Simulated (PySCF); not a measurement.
Al(F)(Br)(vinyl) (C₂H₃AlBrF), SMILES C=[CH][Al]([F])[Br]. Atoms are numbered in the order given.

```xyz
8

Al     0.6740     0.6114     0.0000
F      2.3365     0.5936     0.0000
Br    -0.3879    -1.3770     0.0000
C     -0.3202     2.2578     0.0000
C     -1.6647     2.2655     0.0000
H      0.1946     3.2282     0.0000
H     -2.2467     3.1958     0.0000
H     -2.2514     1.3390     0.0000
```
Charge 0, spin multiplicity 1.

Coordinates come from a B3LYP-D3(BJ)/def2-SVP optimisation. The structure was generated by enumeration; whether it is a known compound was not checked. One conformer was computed; it need not be the lowest.

The numbers are results of PBE0/def2-TZVP in PySCF, not measurements.

ESP charges are fitted to the potential on shells at 1.4 to 2.0 van der Waals radii. Atomic charges (e):

| atom | Mulliken | ESP fit | Löwdin | IAO | meta-Löwdin |
|---|---|---|---|---|---|
| Al1 | (withheld) | 0.84 | -0.18 | 1.17 | 1.05 |
| F2 | (withheld) | -0.40 | -0.03 | -0.57 | -0.54 |
| Br3 | -0.24 | -0.25 | 0.29 | -0.30 | -0.30 |
| C4 | (withheld) | -0.32 | -0.31 | -0.53 | -0.41 |
| C5 | -0.22 | -0.38 | -0.17 | -0.24 | -0.18 |
| H6 | 0.14 | 0.16 | 0.15 | 0.16 | 0.13 |
| H7 | 0.14 | 0.21 | 0.12 | 0.16 | 0.13 |
| H8 | 0.15 | 0.15 | 0.13 | 0.15 | 0.13 |

What belongs in the gaps? (Estimate from the structure and the level; the computed values follow.)


- Al1, Mulliken: 0.68
- F2, Mulliken: -0.34
- C4, Mulliken: -0.30
